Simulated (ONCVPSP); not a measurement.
Pseudopotential generation for Ti (Z = 22): ONCV, LDA (Perdew-Wang 92), scalar-relativistic.

ONCVPSP 4.0.1 was run on this input:

```
# ATOM AND REFERENCE CONFIGURATION
# atsym  z   nc   nv     iexc    psfile
  Ti 22.00    3    4  -001012      upf
#
#   n    l    f
    1    0    2.00
    2    0    2.00
    2    1    6.00
    3    0    2.00
    3    1    6.00
    3    2    2.00
    4    0    2.00
#
# PSEUDOPOTENTIAL AND OPTIMIZATION
# lmax
    2
#
#   l,   rc,      ep,       ncon, nbas, qcut
    0    1.80    0.00    5    9    6.10
    1    1.05    0.00    4    7    9.40
    2    2.50    0.00    3    8    5.00
#
# LOCAL POTENTIAL
# lloc, lpopt,  rc(5),   dvloc0
    4    3    0.70    4.00
#
# VANDERBILT-KLEINMAN-BYLANDER PROJECTORs
# l, nproj, debl
    0    2    1.60
    1    2    0.90
    2    3    1.40
#
# MODEL CORE CHARGE
# icmod, fcfact, rcfact
    3    2.75    1.45
#
# LOG DERIVATIVE ANALYSIS
# epsh1, epsh2, depsh
   -4.00    5.00    0.02
#
# OUTPUT GRID
# rlmax, drl
    6.00    0.01
#
# TEST CONFIGURATIONS
# ncnf
    4
# nvcnf
#   n    l    f
    4
    3    0    2.00
    3    1    6.00
    3    2    2.00
    4    0    1.00
#
    4
    3    0    2.00
    3    1    6.00
    3    2    2.00
    4    0    0.00
#
    4
    3    0    2.00
    3    1    6.00
    3    2    1.00
    4    0    0.00
#
    4
    3    0    2.00
    3    1    5.00
    3    2    2.00
    4    0    2.00
#
```

Command:

```bash
oncvpsp.x < Ti.dat > Ti.out
```

Resulting log (shortened: citation, most of the input echo, consistency checks and plot data are left out):

```
ONCVPSP  (Optimized Norm-Conservinng Vanderbilt PSeudopotential)
scalar-relativistic version 4.0.1

#   n    l    f        energy (Ha)
    1    0    2.00    -1.7845688E+02
    2    0    2.00    -1.9677955E+01
    2    1    6.00    -1.6315622E+01
    3    0    2.00    -2.2882850E+00
    3    1    6.00    -1.4255109E+00
    3    2    2.00    -1.6405499E-01
    4    0    2.00    -1.6882006E-01

Reference configufation results
  iterations    25
  all-electron total energy (Ha)   -8.51724606D+02

Begin loop to  construct optimized pseudo wave functions
and semi-local pseudopoentials for all angular momenta

Calculating optimized projector #   1

 for l=   0

    Fraction of norm inside rc  0.964031
    Optimizing pswf for qcut=   6.11 a_B^-1,  ecut=  18.64 Ha
    Residual kinetic energy error=  6.57D-05 Ha

    Energy error per electron        Cutoff
         Ha          eV             Ha
         0.01000     0.27211        5.51
         0.00100     0.02721       13.33
         0.00010     0.00272       17.67
         0.00001     0.00027       62.41

Calculating optimized projector #   2

 for l=   0

    Fraction of norm inside rc  0.061902
    Optimizing pswf for qcut=   6.11 a_B^-1,  ecut=  18.64 Ha
    Residual kinetic energy error=  4.09D-05 Ha

    Energy error per electron        Cutoff
         Ha          eV             Ha
         0.01000     0.27211        4.20
         0.00100     0.02721       10.68
         0.00010     0.00272       16.75
         0.00001     0.00027       32.02

WARNING wellstate: negative energy specified for n= 4 l=  1
WARNING scattering state with energy  0.25000000
WARNING will be used for the first projector

   Wellstate for l =  1  n =  4
     eigenvalue =   0.2500
     asymptotic potential =   0.7500
     half-point radius =  3.6648

Calculating optimized projector #   1

 for l=   1

    Fraction of norm inside rc  0.522903
    Optimizing pswf for qcut=   9.39 a_B^-1,  ecut=  44.05 Ha
    Residual kinetic energy error=  1.49D-04 Ha

    Energy error per electron        Cutoff
         Ha          eV             Ha
         0.01000     0.27211       14.61
         0.00100     0.02721       33.58
         0.00010     0.00272       48.50
         0.00001     0.00027      123.23

Calculating optimized projector #   2

 for l=   1

    Fraction of norm inside rc  0.065555
    Optimizing pswf for qcut=   9.39 a_B^-1,  ecut=  44.05 Ha
    Residual kinetic energy error=  3.04D-05 Ha

    Energy error per electron        Cutoff
         Ha          eV             Ha
         0.01000     0.27211       12.13
         0.00100     0.02721       17.34
         0.00010     0.00272       37.84
         0.00001     0.00027       69.44

   Wellstate for l =  2  n =  5
     eigenvalue =   1.2359
     asymptotic potential =   1.7359
     half-point radius =  4.7546

   Wellstate for l =  2  n =  6
     eigenvalue =   2.6359
     asymptotic potential =   3.1359
     half-point radius =  4.4347

Calculating optimized projector #   1

 for l=   2

    Fraction of norm inside rc  0.849348
    Optimizing pswf for qcut=   4.99 a_B^-1,  ecut=  12.47 Ha
    Residual kinetic energy error=  2.05D-04 Ha

    Energy error per electron        Cutoff
         Ha          eV             Ha
         0.01000     0.27211        9.40
         0.00100     0.02721       11.26
         0.00010     0.00272       18.97
         0.00001     0.00027       59.59

Calculating optimized projector #   2

 for l=   2

    Fraction of norm inside rc  0.263577
    Optimizing pswf for qcut=   4.99 a_B^-1,  ecut=  12.47 Ha
    Residual kinetic energy error=  3.53D-03 Ha

    Energy error per electron        Cutoff
         Ha          eV             Ha
         0.01000     0.27211       11.31
         0.00100     0.02721       21.88
         0.00010     0.00272       55.15
         0.00001     0.00027      104.78

Calculating optimized projector #   3

 for l=   2

    Fraction of norm inside rc  0.205682
    Optimizing pswf for qcut=   4.99 a_B^-1,  ecut=  12.47 Ha
    Residual kinetic energy error=  2.99D-02 Ha

    Energy error per electron        Cutoff
         Ha          eV             Ha
         0.01000     0.27211       14.12
         0.00100     0.02721       29.78
         0.00010     0.00272       58.20
         0.00001     0.00027       68.33

Construct Vanderbilt / Kleinmman-Bylander projectors

B matrix Hermiticity error, ll=   0
   1   2    1.3606E-04

  Orthonormal projector coefficients  1.0684E+01  1.5818E+00

B matrix Hermiticity error, ll=   1
   1   2    1.5011E-04

  Orthonormal projector coefficients  7.3524E+00  1.3114E+00

B matrix Hermiticity error, ll=   2
   1   2   -6.4502E-05
   1   3    8.5161E-05
   2   3    7.1667E-05

  Orthonormal projector coefficients -2.4338E+02 -3.1155E+00 -1.6174E+00

Model core correction analysis
  based on d2Exc/dn_idn_j

d2excae - all-electron derivatives

   -3.948618D-02   -3.649403D-02   -2.426818D-02   -2.622231D-03
   -3.649429D-02   -3.466757D-02   -2.418899D-02   -3.333252D-03
   -2.426871D-02   -2.418928D-02   -2.198756D-02   -1.000152D-02
   -2.622214D-03   -3.333050D-03   -9.998462D-03   -2.706408D-02

d2excps - pseudofunction derivatives with no core correction

   -4.898931D-02   -4.100601D-02   -1.878805D-02   -3.417223D-03
   -4.100686D-02   -3.917504D-02   -2.162932D-02   -3.534258D-03
   -1.878782D-02   -2.162897D-02   -2.724850D-02   -1.025511D-02
   -3.417505D-03   -3.534091D-03   -1.025228D-02   -2.703416D-02

rms 2nd derivative error    3.981830E-03

rmatch, rhocmatch    0.5422   15.2535

Teter function model core charge with specified parameters

d2excps - pseudofunction derivatives with core correction

   -4.043855D-02   -3.693634D-02   -1.844524D-02   -2.762489D-03
   -3.693635D-02   -3.658334D-02   -2.135216D-02   -3.243657D-03
   -1.844492D-02   -2.135176D-02   -2.720394D-02   -1.023366D-02
   -2.762472D-03   -3.243457D-03   -1.023082D-02   -2.698318D-02

rms 2nd derivative error    2.695726E-03

Pseudoatom total energy  -57.162277

Diagnostic tests using Vanderbilt-Kleinman-Bylander pseudopotentials
  1 or more projectors used as specified by nproj input data

   l    rcore       rmatch      e in        delta e   norm test  slope test

   0   1.8044255   1.8592118  -2.2882850   0.0000015   1.0001157   1.0001043
   0   1.8044255   1.8592118  -0.1688201   0.0000017   1.0000214   1.0000171

   1   1.0532239   1.0852020  -1.4255109  -0.0000213   1.0001075   1.0001557
   1   1.0532239   1.0852020   0.2500000   0.0000076   1.0002733   1.0002733

   2   2.5074247   2.5835556  -0.1640550  -0.0000736   0.9996917   0.9994460
   2   2.5074247   2.5835556   1.2359450  -0.0004188   0.9999948   0.9999948
   2   2.5074247   2.5835556   2.6359450   0.0000140   1.0001190   1.0001190

 Testing for bound ghosts
   n   l    E NL Schr. Eq   E Basis Diag.   E Cutoff

   1   0       -2.288284       -2.288276    107.75
   2   0       -0.168818       -0.117737    107.75

   2   1       -1.425532       -1.419779    199.67

       2                     -216.902938     70.56  WARNING - GHOST(-)
   3   2       -0.164129       -0.163702     70.56

 Testing for highly-localized positive-energy ghosts
       l    <radius>/rc     E Basis Diag.   E Cutoff

       0        0.985951        6.936104    107.75  WARNING - GHOST(+)

Test configuration 0

   n   l     f        eae           eps        diff
   1   0  2.0000 -178.45687637
   2   0  2.0000  -19.67795495
   2   1  6.0000  -16.31562159
   3   0  2.0000   -2.28828505   -2.28828359    1.46D-06
   3   1  6.0000   -1.42551092   -1.42553222   -2.13D-05
   3   2  2.0000   -0.16405499   -0.16412860   -7.36D-05
   4   0  2.0000   -0.16882006   -0.16881838    1.68D-06

    Total energies and differences
      AE_ref= -8.51724606D+02  AE_tst= -8.51724606D+02  dif=  0.00D+00
      PS_ref= -5.71622769D+01  PS_tst= -5.71622769D+01  dif= -1.49D-13
      PSP excitation error=  1.49D-13

Test configuration 1

   n   l     f        eae           eps        diff
   1   0  2.0000 -178.73136222
   2   0  2.0000  -19.94720071
   2   1  6.0000  -16.58532779
   3   0  2.0000   -2.55900775   -2.56269050   -3.68D-03
   3   1  6.0000   -1.69622116   -1.69895697   -2.74D-03
   3   2  2.0000   -0.42781689   -0.42944379   -1.63D-03
   4   0  1.0000   -0.38931355   -0.38930651    7.04D-06

    Total energies and differences
      AE_ref= -8.51724606D+02  AE_tst= -8.51447921D+02  dif=  2.77D-01
      PS_ref= -5.71622769D+01  PS_tst= -5.68855987D+01  dif=  2.77D-01
      PSP excitation error=  7.14D-06

Test configuration 2

   n   l     f        eae           eps        diff
   1   0  2.0000 -179.05615175
   2   0  2.0000  -20.26433794
   2   1  6.0000  -16.90312419
   3   0  2.0000   -2.87616906   -2.88580014   -9.63D-03
   3   1  6.0000   -2.01267984   -2.01988104   -7.20D-03
   3   2  2.0000   -0.73231406   -0.73606855   -3.75D-03

    Total energies and differences
      AE_ref= -8.51724606D+02  AE_tst= -8.50941027D+02  dif=  7.84D-01
      PS_ref= -5.71622769D+01  PS_tst= -5.63785441D+01  dif=  7.84D-01
      PSP excitation error= -1.53D-04

Test configuration 3

   n   l     f        eae           eps        diff
   1   0  2.0000 -179.69203829
   2   0  2.0000  -20.93074979
   2   1  6.0000  -17.56673171
   3   0  2.0000   -3.48197900   -3.45060417    3.14D-02
   3   1  6.0000   -2.60642134   -2.57699886    2.94D-02
   3   2  1.0000   -1.28396954   -1.23897476    4.50D-02

    Total energies and differences
      AE_ref= -8.51724606D+02  AE_tst= -8.49941690D+02  dif=  1.78D+00
      PS_ref= -5.71622769D+01  PS_tst= -5.53958974D+01  dif=  1.77D+00
      PSP excitation error=  1.65D-02

Test configuration 4

   n   l     f        eae           eps        diff
   1   0  2.0000 -179.12327628
   2   0  2.0000  -20.28738225
   2   1  6.0000  -16.93217693
   3   0  2.0000   -2.81411721   -2.84294615   -2.88D-02
   3   1  5.0000   -1.94009283   -1.96024763   -2.02D-02
   3   2  2.0000   -0.62894220   -0.60489484    2.40D-02
   4   0  2.0000   -0.45174940   -0.45396991   -2.22D-03

    Total energies and differences
      AE_ref= -8.51724606D+02  AE_tst= -8.50051994D+02  dif=  1.67D+00
      PS_ref= -5.71622769D+01  PS_tst= -5.54785036D+01  dif=  1.68D+00
      PSP excitation error= -1.12D-02
```

Note: ghosts flagged at negative energy: d at -5902.2 eV; GHOST(+) flagged for s at 188.7 eV. A true bound ghost makes a file unfit for plane-wave use.

The run took about 3.3 s on one core of a shared server CPU.
